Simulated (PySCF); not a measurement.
## Correlation energy of Hg³⁺ (mercury, charge +3)

[Xe] 4f14 5d9, 2D determinant. Calculation: PySCF 2.14, in x2c-TZVPPall with one added diffuse shell each of s, p, d, f type (12s8p8d4f1g, 113 functions); scalar relativity by spin-free X2C-1e. Frozen: [Kr] 4d10 4f14; 17 electrons correlated.

```tsv
level	correlation energy (mhartree)
CCSD	-452.28
(T)	-8.92
CCSD(T)	-461.20
```

Diagnostics: T1 = 0.0039, D1 = 0.0113, largest double amplitude 0.023.

Is a single reference adequate?

Yes, within this model without spin-orbit coupling: T1 lies below 0.03 and no double amplitude reaches 0.07.

This basis was not built for core-valence correlation, so the inner-shell part is incomplete.
